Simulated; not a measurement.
`C[CH2][GeH]([F])[Cl]` → `CCF` + `[Cl][GeH]`  (germylene formation by 1,1-elimination)

Gas-phase electronic energies from the program, PBE0-D4/def2-TZVP geometries. CBS: MP2 limit from def2 TZ/QZ plus the TZ coupled-cluster correction, frozen cores. Functionals use def2-TZVPP. B3LYP here is the variant with VWN-RPA as its local correlation; programs differ in this. For Ge outer-core shells are correlated without core-valence functions, which leaves a few kJ/mol of doubt a bond. Scalar relativity is left out up to krypton. One conformer a species, not always the lowest.

`C[CH2][GeH]([F])[Cl]`:

Cartesian coordinates in Å:
```
C -1.344 -0.170 -0.584
C -0.263 -0.583 0.407
Ge 1.279 0.588 0.383
F 2.464 -0.057 1.476
Cl 2.190 0.540 -1.560
H -2.190 -0.859 -0.541
H -0.967 -0.172 -1.609
H -1.728 0.831 -0.373
H -0.640 -0.589 1.434
H 0.111 -1.588 0.196
H 1.089 2.060 0.771
```

`CCF`:

Z-matrix (Å, degrees):
```
C
C 1 1.504
H 1 1.092 2 110.8
H 1 1.093 2 109.9 3 119.7
H 1 1.091 2 110.8 3 -120.6
F 2 1.386 1 110.1 3 60.3
H 2 1.094 1 111.6 3 179.4
H 2 1.094 1 111.6 3 -58.8
```

`[Cl][GeH]`:

Cartesian coordinates in Å:
```
Cl -1.409 -0.671 0.260
Ge 0.734 -0.273 0.388
H 0.675 0.945 -0.648
```

```tsv
level	ΔE (kcal/mol)	difference from CCSD(T)/CBS
PBE-D4	55.7	-5.0
r2SCAN-D4	61.6	0.9
PBE0-D4	59.5	-1.2
B3LYP-D4	53.9	-6.8
ωB97X-V	60.9	0.2
ωB97M-V	57.5	-3.2
B2PLYP	57.0	-3.7
PBE	53.2	-7.5
r2SCAN	60.9	0.2
PBE0	57.3	-3.4
B3LYP	49.9	-10.8
HF/def2-TZVPP	53.7	-7.0
MP2/def2-TZVPP	68.2	7.5
SCS-MP2/def2-TZVPP	63.8	3.1
CCSD/def2-TZVPP	61.4	0.7
CCSD(T)/def2-TZVPP	62.5	1.8
HF/def2-QZVPP	53.7	-7.0
MP2/def2-QZVPP	67.2	6.5
SCS-MP2/def2-QZVPP	63.2	2.5
HF/CBS(def2)	53.7	-7.0
MP2/CBS(def2)	66.5	5.8
CCSD/CBS(def2)	59.7	-1.0
CCSD(T)/CBS	60.7	0
```

Largest T1 diagnostic among the species: 0.013.

In def2-TZVPP, CCSD(T) changes the Hartree–Fock value by +8.8 kcal/mol (the triples alone add +1.0 kcal/mol) and MP2 changes it by +14.5 kcal/mol. From PBE to PBE0 (25 % exact exchange), in def2-TZVPP and without D4, ΔE moves by +4.1 kcal/mol. The D4 term adds +4.0 kcal/mol with B3LYP and +2.2 kcal/mol with PBE0; it sums over pairs of atoms, weighted by their polarisabilities, and B3LYP, whose exchange is more repulsive, gets the larger term.

CCSD(T)/CBS has its own doubt, a few kJ/mol and more with outer-core shells, so smaller differences from it don't rank the levels.

Wall-clock times of runs on species here (3 to 11 atoms): PBE-D4/def2-TZVPP single point (3 runs), 0.45 to 4.2 s each on 2 to 4 threads; B3LYP-D4/def2-TZVPP single point (3 runs), 0.55 to 9.5 s each on 2 to 4 threads; B97M-V/def2-TZVPP single point (2 runs), 1.2 to 5.5 s each on 2 to 4 threads; wB97M-V/def2-TZVPP single point (3 runs), 1.6 to 19 s each on 2 to 4 threads; CCSD(T)/def2-QZVPP single point, 8 s on 4 threads; PBE0-D4/def2-TZVP vibrational analysis (2 runs), 4.3 to 30 s each on 2 to 4 threads. They ran on AMD EPYC 7R13 or Arm Neoverse V2 (where recorded). Some hosts were shared with other jobs. The program was a development build.
